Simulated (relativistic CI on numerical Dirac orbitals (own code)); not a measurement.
Computed by Dirac-Coulomb-Breit CI, orbitals from a KLI potential per configuration, model QED (radiative potential, 1s self-energy scaled to tabulated hydrogen-like ionisation energies up to Z = 110 and extrapolated), unscaled Slater integrals (own radial code, finite nucleus).

The strongest absorption lines from the ground level of an ion, among the configurations computed and to levels below about 1440 eV (vacuum wavelength in Å, gf): 19.351 (3.1), 19.406 (3.1), 19.491 (3.3), 20.290 (3.6), 21.129 (0.54), 24.633 (2.6), 24.665 (1.1), 25.160 (1.2).

Q: Which ion is it?
A. Mc⁶⁸⁺
B. Mt⁶²⁺
C. Mc⁷⁰⁺
D. Mc⁶⁶⁺

A: A. Mc⁶⁸⁺ has 47 electrons and the ground level 4s2.4p6.4d10.4f 2F°_5/2; the strongest line goes to 4s2.4p6.4d9.4f2 2G_7/2. The pattern of lines fixes the number of electrons, and along that sequence the line energies rise steadily with the charge (about as its square where n changes within one kind of shell, about linearly where n is kept but much faster in heavy ions where fine structure, which grows about as Z⁴, sets the gap, and irregularly where shells cross), which fixes Z. Configurations outside the model, such as inner-shell arrays, can give stronger lines. At this charge energies of transitions that change n are usually good to better than 1 %, and those within a shell (Δn = 0) to a few per cent.

LS names give the leading component of a level, which can be under half, so a name can repeat, a term be missing and a line seem to break the LS rules.

The run behind this needed 2.6 s of wall time on one thread (processor not recorded).
